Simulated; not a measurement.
Input:

Input:
```yaml
crystal:
  periodic: [false, false, false]
  atoms:
    - {symbol: Mn, position_ang: [-0.00000000, -0.00000000, -1.78229477]}
    - {symbol: I, position_ang: [0.00000000, 0.00000000, 0.84070508]}
basis:
  gaussian:
    orbitals: def2-TZVPD
hamiltonian:
  xc: {name: PBE-QIDH}
magnetization: {spin_polarized: true, initial_magnetization: 6}
correlation: {electrons: outside_noble_gas}
```

Q: What final total energy does it print?

A: -1448.04071 Eh (PBE-QIDH/def2-TZVPD). The basis has 107 functions.
